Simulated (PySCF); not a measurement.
# NMR parameters of In(NHMe2)Me3

In(NHMe2)Me3, C5H16InN, point group C1.

Geometry (Å), atoms numbered from 1 in this order:
```xyz
23

In   -0.221   -0.021   -1.134
N    -0.187   -0.008    1.290
C     0.326    1.252    1.808
C     0.513   -1.174    1.807
H    -1.178   -0.085    1.517
H    -0.271    2.086    1.414
H     1.363    1.388    1.467
H     0.317    1.292    2.913
H     0.503   -1.219    2.912
H     0.053   -2.089    1.408
H     1.560   -1.148    1.472
C     1.947   -0.033   -1.416
H     2.193    0.054   -2.486
H     2.400   -0.968   -1.049
H     2.428    0.814   -0.900
C    -1.320    1.856   -1.374
H    -2.194    1.900   -0.703
H    -1.699    1.946   -2.405
H    -0.686    2.735   -1.176
C    -1.339   -1.894   -1.316
H    -2.197   -1.916   -0.623
H    -0.709   -2.773   -1.113
H    -1.744   -2.004   -2.334
```

GIAO calculations in PySCF 2.14.0 with density-fitted response routines on the PBE0-D3(BJ)/def2-SVP structure: isolated species, scalar relativity only through the core potential, equivalent atoms averaged; basis pcSseg-1 (def2-TZVP on In).

Problem. Give the isotropic shieldings (ppm) with KT2, PBE0.

Solution. 
```csv
atoms,environment,KT2,PBE0
N2,"nitrogen bonded to 2 C, In, H",213.8,222.7
C3/C4,"carbon bonded to N, 3 H",143.8,146.4
C12/C16/C20,"carbon bonded to In, 3 H",194.3,197.3
H6/H7/H8/H9/H10/H11,hydrogen on a carbon bonded to N,28.77,28.94
H5,"hydrogen on a nitrogen bonded to 2 C, In",30.61,30.85
H13/H14/H15/H17/H18/H19/H21/H22/H23,hydrogen on a carbon bonded to In,31.56,31.73
HOMO–LUMO gap (eV),–,4.92,6.97
```

Problem. And the chemical shifts, against references computed in the same way?

Solution. 
| atoms | nucleus, reference | KT2 | PBE0 |
| --- | --- | --- | --- |
| N2 | $^{15}$N, NH3 | 50.5 | 43.0 |
| C3/C4 | $^{13}$C, TMS | 39.4 | 38.0 |
| C12/C16/C20 | $^{13}$C, TMS | -11.1 | -12.9 |
| H6/H7/H8/H9/H10/H11 | $^{1}$H, TMS | 2.41 | 2.33 |
| H5 | $^{1}$H, TMS | 0.57 | 0.42 |
| H13/H14/H15/H17/H18/H19/H21/H22/H23 | $^{1}$H, TMS | -0.38 | -0.46 |

Problem. Which part of the shielding of N2 depends on the functional?

Solution. Diamagnetic: KT2 325, PBE0 325 ppm; paramagnetic: KT2 -111, PBE0 -102 ppm. The diamagnetic part, set mainly by inner electrons, hardly moves; the paramagnetic part goes with low-lying magnetically allowed excitations and carries the spread.

In is described by an effective core potential, so it has no shielding of its own here; spin–orbit effects on the atoms bonded to it, which can be large, are absent, and the values of these neighbours are rough. Experimental scales use liquid or dissolved standards, which lie at an offset from isolated NH3 (liquid NH3: subtract about 20 ppm).

Wall-clock times with 23 atoms in the input: PBE0/pcSseg-1 In:def2-TZVP NMR shielding, 3.5 min; KT2/pcSseg-1 In:def2-TZVP NMR shielding, 4.2 min. They ran on one thread of Intel Xeon at 2.5 GHz. This isn't a like-for-like benchmark. The hosts were shared with other jobs, which can slow a run.
